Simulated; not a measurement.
The numbers below are computed, except where a source is named.
Species: Rn10+. Configuration: [Xe] 4f14 5d8 (the NIST ground configuration).

Level of theory: Dirac Kohn-Sham, exchange-only PBE, spin-unpolarised, spherical densities, finite nucleus; open shells fill j = l - 1/2 first; Fermi nuclear charge, rms radius 5.6915 fm (a radial shooting solver on a logarithmic mesh with Libxc functionals).

Energy parts (hartree):
part                   energy
total             -23579.8812
kinetic            27941.0114
electron-nucleus  -59654.5747
Hartree             8547.6990
exchange            -414.0169

Orbitals (lengths in bohr, moments of r in powers of bohr):
orbital,occ.,eigenvalue (hartree),<r^2>
1s1/2,2,-3620.226,0.0003154
2s1/2,2,-663.2579,0.004698
2p1/2,2,-638.7227,0.003277
2p3/2,4,-537.6352,0.004452
3s1/2,2,-166.8403,0.03038
3p1/2,2,-155.6270,0.02747
3p3/2,4,-132.7604,0.03370
3d3/2,4,-114.4266,0.02552
3d5/2,6,-109.6374,0.02720
4s1/2,2,-43.96800,0.1435
4p1/2,2,-39.00921,0.1444
4p3/2,4,-33.25377,0.1739
4d3/2,4,-25.19549,0.1772
4d5/2,6,-24.12177,0.1870
4f5/2,6,-13.59937,0.1920
4f7/2,8,-13.33895,0.1973
5s1/2,2,-12.75614,0.6475
5p1/2,2,-10.93068,0.7148
5p3/2,4,-9.67293,0.8556
5d3/2,4,-6.97237,1.108
5d5/2,4,-6.78365,1.164

The highest occupied level is 5d5/2 at -184.59 eV. Summed over all electrons, <r^2> = 21.62 bohr^2, which gives a Langevin (diamagnetic) susceptibility term of -17.1 x 10^-6 cm^3/mol. The electron density at the nucleus is 3.759e+06 e/bohr^3. For comparison, the ionisation energy in NIST's Atomic Spectra Database is 195 eV (theoretical). In exact Kohn-Sham theory the highest level is minus the ionisation energy, but local and semilocal functionals leave it too shallow, through self-interaction and a potential that decays too fast; potentials with the right tail come closer. The density falls to 0.001 e/bohr^3 at r = 2.33 bohr.

Beside tabulated values, note that spin-unpolarised runs miss the spin-polarisation part of the exchange energy of open shells.

Cost: the run behind this took 0.14 s on one thread (processor not recorded).
